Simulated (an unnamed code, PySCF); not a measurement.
C₇H₈, SMILES C12C3C1C1C2C1C3. Atoms are numbered in the order given.

```xyz
15

C      0.0000     0.0000    -1.5358
C     -1.1487     0.0000    -0.5497
C     -0.7740    -0.7566     0.7082
C     -0.7740     0.7566     0.7082
C      0.7740     0.7566     0.7082
C      0.7740    -0.7566     0.7082
C      1.1487     0.0000    -0.5497
H      0.0000     0.8971    -2.1790
H      0.0000    -0.8971    -2.1790
H     -2.1928     0.0000    -0.8759
H     -1.4327    -1.4530     1.2314
H     -1.4327     1.4530     1.2314
H      1.4327     1.4530     1.2314
H      1.4327    -1.4530     1.2314
H      2.1928     0.0000    -0.8759
```

The structure is a stationary point at r2SCAN-D4/def2-SVP. The values are those of a single conformer.

Vertical ionisation energy (IE) and electron affinity (EA) in eV. Rows of orbital energies are one-electron estimates. Where ΔSCF, EOM or ADC give a negative EA the extra electron is unbound and the value depends on the basis.

```csv
level,IE,EA
"−ε(HOMO), −ε(LUMO), PBE0/def2-TZVP (PySCF)",6.38,-1.51
"−ε(HOMO), −ε(LUMO), PBE/def2-TZVP (PySCF)",[?],[?]
"ΔSCF, CAM-B3LYP/def2-SVPD (unnamed code), final states of multiplicity 2 and 2",8.57,-2.11
"ΔSCF, PBE/def2-SVPD (unnamed code), final states of multiplicity 2 and 2",8.32,-1.74
```

Question: What belongs in the gaps? (The exact figures need the calculation; the answer reports its results.)

Answer: 
- −ε(HOMO), −ε(LUMO), PBE/def2-TZVP (PySCF), IE: 5.20
- −ε(HOMO), −ε(LUMO), PBE/def2-TZVP (PySCF), EA: -0.68

Question: What vertical singlet–triplet gap does ΔSCF give with CAM-B3LYP/def2-SVPD (unnamed code) and with PBE/def2-SVPD (unnamed code)? (An estimate is asked for; the answer gives what the named calculation found.)

Answer: 6.36 and 5.79 eV (triplet above singlet where positive).
